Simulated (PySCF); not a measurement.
A survey of $^{19}$F NMR shifts

How the numbers were obtained: GIAO PBE0/pcSseg-1 shieldings, GFN2-xTB structure, in PySCF 2.14.0 with density-fitted response routines (no relativistic terms, fast rotation and ring inversion assumed for equivalent nuclei, one computed conformer, gas phase).

Shieldings were converted by a linear fit to measured shifts: $^{19}$F: δ = 146.13 − 0.903σ +14.6 on sp3 carbon (rms 6.0 ppm, 223 shifts, 7.0 ppm with the 5 outliers that the fit left out vs CFCl3, solution or neat liquid). Occasional misses reach two or three times the rms, and more in compound classes unlike the fitted ones.

Problem. Give the $^{19}$F shifts of `C[C@H](NCCN)C(F)(F)F`, `N[C@@H]1CC=C1C(F)(F)F`.

Solution. 
```json
{"compound": "C[C@H](NCCN)C(F)(F)F", "environment": "fluorine of a CF3 group (×3)", "δ (ppm)": "-77.1"}
{"compound": "N[C@@H]1CC=C1C(F)(F)F", "environment": "fluorine of a CF3 group (×3)", "δ (ppm)": "-67.6"}
```

Problem. Match the shifts -62.1, -71.8, -152.2, -236.4 ppm to `N#Cc1ccccc1CF`, `Fc1ccc2ccccn12`, `Cc1oc(C(F)(F)F)pc1[SiH3]`, `FC(F)(F)C1=NCCC1`.

Solution. -62.1: Cc1oc(C(F)(F)F)pc1[SiH3] (fluorine of a CF3 group); -71.8: FC(F)(F)C1=NCCC1 (fluorine of a CF3 group); -152.2: Fc1ccc2ccccn12 (aryl fluorine); -236.4: N#Cc1ccccc1CF (fluorine on an sp3 carbon).

Time and hardware: 6 timed runs behind this (PBE0/pcSseg-1 NMR shielding; inputs of 15 to 21 atoms) took 22 s to 2.5 min of wall time each (median 41 s), on one thread of AMD EPYC 7R43 or Arm Neoverse N1 (where recorded). Some hosts were shared with other jobs.
